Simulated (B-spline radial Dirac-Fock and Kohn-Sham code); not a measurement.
## Two-hole binding energies of Cf⁴⁰⁺

System: californium as Cf⁴⁰⁺, configuration [Kr] 4d10 4f12.

Level of theory: Dirac-Fock (average of configuration) total-energy differences with a finite nucleus, the Breit interaction including its frequency dependence, and self-energy and vacuum-polarisation corrections; a radial atomic solver. U is the two-hole binding energy less the two single-hole energies, the effective repulsion of the holes after relaxation. Each two-hole energy is an average over J within one jj subconfiguration.

| holes | E(a) (eV) | E(b) (eV) | E(ab) (eV) | U (eV) |
| --- | --- | --- | --- | --- |
| 1s⁻¹ 2p1/2⁻¹ | 136453.3 | 26605.4 | 163821.0 | 762.4 |
| 1s⁻¹ 3p3/2⁻¹ | 136453.3 | 6574.2 | ? | ? |
| 1s⁻¹ 3d3/2⁻¹ | 136453.3 | 5943.4 | 142596.0 | 199.3 |
| 1s⁻¹ 3d5/2⁻¹ | 136453.3 | 5704.3 | 142344.9 | 187.3 |
| 2s⁻¹ 3p1/2⁻¹ | 27512.1 | 7811.2 | 35521.8 | 198.5 |
| 2s⁻¹ 3p3/2⁻¹ | 27512.1 | 6574.2 | 34259.9 | 173.6 |
| 2s⁻¹ 3d3/2⁻¹ | 27512.1 | 5943.4 | 33648.7 | 193.2 |
| 2s⁻¹ 3d5/2⁻¹ | 27512.1 | 5704.3 | 33399.9 | 183.5 |
| 2p3/2⁻¹ 3s⁻¹ | 21397.8 | 8221.5 | 29801.5 | 182.2 |
| 2p3/2⁻¹ 3d3/2⁻¹ | 21397.8 | 5943.4 | 27535.6 | 194.4 |
| 3p1/2⁻¹ 3p3/2⁻¹ | 7811.2 | 6574.2 | 14521.5 | 136.1 |
| 3d3/2⁻² | 5943.4 | 5943.4 | 12039.1 | 152.2 |
| 4d3/2⁻² | 2353.6 | 2353.6 | 4777.8 | 70.5 |
| 4d3/2⁻¹ 4d5/2⁻¹ | 2353.6 | 2288.8 | 4712.8 | 70.4 |

Question: Give the missing two-hole energy and U.

Answer: E(ab) = 143230.9 eV and U = 203.4 eV.

Values without a named source are computed, but for edge energies of neutral atoms, which are taken from tables.
